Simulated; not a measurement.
All-electron atom: Sm4+ in [Kr] 4d10 4f4 5s1.75 5p6 6p0.25 (fractional occupations, a model configuration).

Calculated with a radial shooting solver on a logarithmic mesh with Libxc functionals: scalar-relativistic Kohn-Sham, r2SCAN, spin-polarised, spherical densities, finite nucleus; open shells are filled with parallel spins first (spin-orbit coupling, left out, can overturn this in heavy ions); meta-GGA in the generalised Kohn-Sham scheme; Fermi nuclear charge, rms radius 5.0819 fm.

Energy parts (eV):
total: -283657.38
kinetic: 303207.68
electron-nucleus: -687417.29
Hartree: 106919.65
exchange-correlation: -6367.42

Orbitals (lengths in bohr, moments of r in powers of bohr):
| orbital | occ. | eigenvalue (eV) | <r^2> |
|---|---|---|---|
| 1s up | 1 | -46798.86 | 0.0007051 |
| 1s down | 1 | -46798.82 | 0.0007051 |
| 2s up | 1 | -7714.269 | 0.01111 |
| 2s down | 1 | -7714.267 | 0.01111 |
| 2p up | 3 | -6883.890 | 0.008923 |
| 2p down | 3 | -6883.871 | 0.008922 |
| 3s up | 1 | -1743.278 | 0.07409 |
| 3s down | 1 | -1741.347 | 0.07398 |
| 3p up | 3 | -1482.311 | 0.07428 |
| 3p down | 3 | -1480.372 | 0.07415 |
| 3d up | 5 | -1128.811 | 0.06285 |
| 3d down | 5 | -1127.285 | 0.06269 |
| 4s up | 1 | -396.0310 | 0.3759 |
| 4s down | 1 | -391.1898 | 0.3758 |
| 4p up | 3 | -309.4322 | 0.4228 |
| 4p down | 3 | -304.5579 | 0.4227 |
| 4d up | 5 | -187.3658 | 0.5090 |
| 4d down | 5 | -182.4298 | 0.5102 |
| 4f up | 4 | -55.4724 | 0.8684 |
| 4f down | 0 | -50.7863 | 0.9148 |
| 5s up | 1 | -91.2089 | 1.990 |
| 5s down | 0.75 | -88.5579 | 2.058 |
| 5p up | 3 | -68.0578 | 2.530 |
| 5p down | 3 | -66.0902 | 2.616 |
| 5d up | 0 | -38.0427 | 4.340 |
| 5d down | 0 | -36.5945 | 4.332 |
| 5f up | 0 | -16.8472 | 15.22 |
| 6s up | 0 | -31.3415 | 9.775 |
| 6s down | 0 | -29.1418 | 9.771 |
| 6p up | 0.25 | -25.4224 | 12.94 |

The highest occupied level is 6p up at -25.422 eV. The configuration is held as typed, so some empty levels lie below it. The spin density at the nucleus is 72.00 e/bohr^3 (1s 0.34, 2s -0.05, 3s -10.39, 4s 1.30, 5s 80.79). The density falls to 0.001 e/bohr^3 at r = 3.44 bohr. Spin moment in Bohr magnetons: 4.5. Summed over all electrons, <r^2> = 35.36 bohr^2, which gives a Langevin (diamagnetic) susceptibility term of -28 x 10^-6 cm^3/mol.

Timing: the calculation behind this took 0.25 s on one thread (processor not recorded).
